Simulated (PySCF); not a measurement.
A series of related molecules.

All values: B3LYP/def2-SVPD (PySCF) at GFN2-xTB geometries, gas phase, one conformer each. Core orbitals are frozen in the response; Δα² is half the sum of the squared differences of the principal polarisabilities.

Question: Rank by dipole moment, highest first.
A. `Clc1cnccp1`
B. `Cc1nccpc1C`
C. `CC1=PC=CN=C1C#N`
D. `[CH3:1][CH2:2][c:3]1[cH:4][n:5][cH:6][cH:7][p:8]1` with C1–C2–C3–C4 89°
E. `[SiH3]c1cnccp1`

Answer: C (4.54 D), A (1.53 D), D (1.24 D), B (1.04 D), E (0.81 D).

Question: Rank by polarisability anisotropy Δα, highest first.
A. `ClC1=PC=CN=C1`
B. `[cH:1]1[cH:2][p:3][c:4]([CH:5]2[CH2:6][CH2:7]2)[cH:8][n:9]1` with P3–C4–C5–C6 34°
C. `[CH3:1][CH2:2][c:3]1[cH:4][n:5][cH:6][cH:7][p:8]1` with C1–C2–C3–C4 89°
D. `N#Cc1c(C)pccn1`
E. `[CH2:1]=[CH:2][c:3]1[cH:4][n:5][cH:6][cH:7][p:8]1` with C1–C2–C3–C4 180°
F. `C#Cc1nccpc1C`

Answer: F (12.25 Å³), E (11.36 Å³), D (10.21 Å³), B (9.11 Å³), A (8.39 Å³), C (7.41 Å³).

All values together:

```csv
SMILES,formula,μ (D),HOMO (eV),LUMO (eV),α (Å³),Δα (Å³),electrons,α per electron (Å³)
Clc1cnccp1,C4H3ClNP,1.53,-7.49,-2.58,13.33,8.39,66,0.202
c1cpc(C2CC2)cn1,C7H8NP,1.63,-6.96,-2.14,16.30,9.11,72,0.226
[SiH3]c1cnccp1,C4H6NPSi,0.81,-7.16,-2.41,15.23,8.41,66,0.231
C=Cc1cnccp1,C6H6NP,1.11,-6.80,-2.53,15.40,11.36,64,0.241
C#Cc1nccpc1C,C7H6NP,1.16,-7.18,-2.32,16.95,12.25,70,0.242
CCc1cnccp1,C6H8NP,1.24,-7.06,-2.15,14.86,7.41,66,0.225
Cc1nccpc1C,C6H8NP,1.04,-6.98,-1.99,14.99,8.20,66,0.227
Cc1pccnc1C#N,C6H5N2P,4.54,-7.85,-2.86,15.52,10.21,70,0.222
```

Conformers: `[cH:1]1[cH:2][p:3][c:4]([CH:5]2[CH2:6][CH2:7]2)[cH:8][n:9]1` with P3–C4–C5–C6 34°; `[CH2:1]=[CH:2][c:3]1[cH:4][n:5][cH:6][cH:7][p:8]1` with C1–C2–C3–C4 180°; `[CH3:1][CH2:2][c:3]1[cH:4][n:5][cH:6][cH:7][p:8]1` with C1–C2–C3–C4 89°.

Time and hardware: 8 timed runs behind this (TDDFT B3LYP/def2-SVPD; inputs of 10 to 17 atoms) took 35 to 96 s of wall time each (median 53 s), on one thread of various Arm Neoverse processors (where recorded). Some hosts were shared, so the times are rough.
